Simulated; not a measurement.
Task: Valence configurations of Am3+ (all share [Rn]). All-electron calculation, scalar-relativistic Kohn-Sham, PBEsol, spin-unpolarised, spherical densities, point nucleus. Program: a radial shooting solver on a logarithmic mesh with Libxc functionals. Order these by energy: 5f4 6d2; 5f5 6d0.5 7p0.5; 5f4 6d1 7s1; 5f4 6d1 7p1; 5f5 6d1; 5f5.5 6d0.5; 5f5 7p1; 5f5 7s1; 5f4 7s1 7p1; 5f6.

Result: From the lowest, in eV above it: 5f6 0.000; 5f5.5 6d0.5 3.663; 5f5 6d1 7.954; 5f5 7s1 8.773; 5f5 6d0.5 7p0.5 11.728; 5f5 7p1 15.666; 5f4 6d2 18.527; 5f4 6d1 7s1 19.965; 5f4 6d1 7p1 27.206; 5f4 7s1 7p1 29.207. NIST lists [Rn] 5f6 as the ground configuration; this level of theory agrees among the configurations tried. The energies are those of spherical spin-averaged densities, not of single terms.

Run times: 10 timed runs behind this took 0.23 to 0.34 s of wall time each (median 0.31 s), on one thread (processor not recorded).
